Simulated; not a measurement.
C2H3S (SMILES [CH]1CS1), doublet, geometry from GFN2-xTB; the program with R2SCAN/def2-TZVP.

The program was given this input:
Input:
```yaml
crystal:
  periodic: [false, false, false]
  atoms:
    - {symbol: C, position_ang: [0.05294100, -0.72357840, -0.77568242]}
    - {symbol: S, position_ang: [-0.04899591, -0.07457410, 0.80861060]}
    - {symbol: C, position_ang: [-0.03531601, 0.72953333, -0.83481913]}
    - {symbol: H, position_ang: [0.83595114, -1.37166937, -1.11628781]}
    - {symbol: H, position_ang: [0.82720979, 1.35163118, -1.06004096]}
    - {symbol: H, position_ang: [-0.98497645, 1.17749431, -1.09843144]}
basis:
  gaussian:
    orbitals: def2-TZVP
hamiltonian:
  xc: r2scan
magnetization: {spin_polarized: true, initial_magnetization: 1}
accuracy: high
```

### Question
Predict the main parts of the log of this run.

### Answer

```
Functional definition: r2SCAN
2084 factors; integrals over basis functions are off by at most 3.7e-9 eV
mean field evaluation 1: about -12941.9458 eV, gradient 5.0e1 eV
mean field evaluation 2: about -12899.4189 eV, gradient 9.6e1 eV
mean field evaluation 4: about -12954.5129 eV, gradient 8.7e0 eV
mean field evaluation 8: about -12954.9259 eV, gradient 5.3e-1 eV
mean field evaluation 16: about -12954.9275 eV, gradient 4.8e-4 eV
mean field -12954.92746027 eV, -476.0848029996 hartree, gradient 9.5e-8 eV, S^2 0.757898; 0 other end points of the search recorded, 0 dependent functions left out
reference -12954.92746248 eV, -476.0848030807 hartree; 16, 15 occupied and 101, 102 virtual orbitals, 2084 factors
Total energy: -12954.92746248 eV, -476.0848030807 hartree
```
